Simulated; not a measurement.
Species: neutral roentgenium. Configuration: [Rn] 5f14 6d10 7s1 (a chosen configuration; the ground configuration is not known).

Calculated with a radial shooting solver on a logarithmic mesh with Libxc functionals: scalar-relativistic Kohn-Sham, PBEsol, spin-polarised, spherical densities, finite nucleus; open shells are filled with parallel spins first (spin-orbit coupling, left out, can overturn this in heavy ions); Fermi nuclear charge, rms radius 6.05 fm (estimated from 0.836 A^(1/3) + 0.57 fm); hard spherical wall at 3.5 bohr.

Energy parts (eV):
total: -1245468.07
kinetic: 1635025.08
electron-nucleus: -3309164.25
Hartree: 446675.57
exchange-correlation: -18004.47

Orbitals (lengths in bohr, moments of r in powers of bohr):
orbital  occ.  eigenvalue (eV)      <r^2>
1s up       1        -187410.8  0.0001453
1s down     1        -187410.8  0.0001453
2s up       1        -37964.10   0.002115
2s down     1        -37964.08   0.002115
2p up       3        -28717.67   0.002181
2p down     3        -28717.65   0.002181
3s up       1        -10133.47    0.01375
3s down     1        -10133.46    0.01375
3p up       3        -7663.304    0.01640
3p down     3        -7663.291    0.01640
3d up       5        -6131.812    0.01400
3d down     5        -6131.800    0.01400
4s up       1        -2863.815    0.06147
4s down     1        -2863.798    0.06147
4p up       3        -2064.224    0.07749
4p down     3        -2064.204    0.07749
4d up       5        -1481.525    0.08359
4d down     5        -1481.504    0.08359
4f up       7        -936.1529    0.07579
4f down     7        -936.1327    0.07579
5s up       1        -721.8787     0.2380
5s down     1        -721.8517     0.2380
5p up       3        -456.4238     0.3189
5p down     3        -456.3915     0.3189
5d up       5        -245.4529     0.4117
5d down     5        -245.4086     0.4117
6s up       1        -115.6316      1.014
6s down     1        -115.5711      1.013
5f up       7         -52.5073     0.6264
5f down     7         -52.4516     0.6259
6p up       3         -46.6191      1.647
6p down     3         -46.4786      1.639
7s up       1           2.4381      4.486
6d up       5           2.5561      3.124
6d down     5           3.0521      3.092
7s down     0           3.2570      4.473
7p up       0          20.8592      5.240
7p down     0          21.7019      5.244
6f up       0          35.6114      5.028
6f down     0          36.4520      5.016
7d up       0          47.9064      5.152
7d down     0          48.5146      5.181

The highest occupied level is 6d down at 3.052 eV. The electron density at the nucleus is 3.691e+07 e/bohr^3 (large components only). Spin moment in Bohr magnetons: 1. The pressure on the wall is 300 GPa. The density falls to 0.001 e/bohr^3 at r = 3.29 bohr.

Time and hardware: the calculation behind this took 0.43 s of wall time on one thread (processor not recorded).
